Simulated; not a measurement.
Consider the cleavage of the Si–Ga bond: `[CH3][GaH][SiH2]S` + H₂S → `S[SiH2]S` + `[CH3][GaH2]`.

Gas-phase electronic energies from the program, PBE0-D4/def2-TZVP geometries. CBS: MP2 limit from def2 TZ/QZ plus the TZ coupled-cluster correction, frozen cores. This one scheme is used for every species. For Ga outer-core shells are correlated without core-valence functions, which leaves a few kJ/mol of doubt a bond. Scalar relativity is left out up to krypton. Each species was taken in one conformer, which may not be the lowest. Close contacts that the SMILES don't draw, and that count in the energies: S···Ga 2.84 Å in `[CH3][GaH][SiH2]S`.

```json
{"species": "`[CH3][GaH][SiH2]S`", "CCSD(T)/CBS(def2) energy (Eh)": "-2653.07883"}
{"species": "H₂S", "CCSD(T)/CBS(def2) energy (Eh)": "-398.97279"}
{"species": "`S[SiH2]S`", "CCSD(T)/CBS(def2) energy (Eh)": "-1087.08635"}
{"species": "`[CH3][GaH2]`", "CCSD(T)/CBS(def2) energy (Eh)": "-1964.98082"}
```

Question: Work out ΔE.

Answer: ΔE = (-1087.08635) + (-1964.98082) − (-2653.07883) − (-398.97279) = -0.01555 Eh = -40.8 kJ/mol.

Largest T1 diagnostic among the species: 0.013.

In def2-TZVPP, CCSD(T) changes the Hartree–Fock value by +32.0 kJ/mol (the triples alone add +4.4 kJ/mol) and MP2 changes it by +25.4 kJ/mol. The D4 term adds +5.2 kJ/mol with B3LYP and +3.2 kJ/mol with PBE0; it sums over pairs of atoms, weighted by their polarisabilities, and B3LYP, whose exchange is more repulsive, gets the larger term.

B3LYP here is the variant with VWN-RPA as its local correlation; programs differ in this.

Wall times of runs on species here (3 to 11 atoms): PBE0-D4/def2-TZVPP single point (4 runs), 0.25 to 3.3 s each on 2 to 4 threads; PBE0-D4/def2-TZVP relaxation (4 runs), 0.6 to 48 s each on 2 to 4 threads; CCSD(T)/def2-TZVPP single point (4 runs), 0.3 s to 2.3 min each on 2 to 4 threads; PBE0-D4/def2-TZVP vibrational analysis (3 runs), 2.9 to 75 s each on 2 threads. The processor was Arm Neoverse V2 (where recorded). Some hosts were shared, so the times are rough. The program was a development build.
